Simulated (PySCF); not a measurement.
Li (SMILES [Li-]), charge -1, singlet.

Here is a job for PySCF.
```python
from pyscf import gto, scf, dft, solvent

mol = gto.M(
    atom='''
Li    0.00000000    0.00000000    0.00000000
''',
    basis='cc-pvdz',
    charge=-1,
    verbose=4,
)

mf = dft.RKS(mol)
mf.xc = 'm062x'
mf = mf.PCM()
mf.with_solvent.method = 'IEF-PCM'
mf.with_solvent.eps = 4.7113
mf.with_solvent.vdw_scale = 1.1
mf.kernel()
```

**Question.** Predict the HOMO-LUMO gap from M062X/cc-pVDZ, IEF-PCM(chloroform) (PySCF).

**Answer.** 3.51 eV

**Question.** What is the computed total energy (M062X/cc-pVDZ, IEF-PCM(chloroform))?

**Answer.** -7.539500 Ha
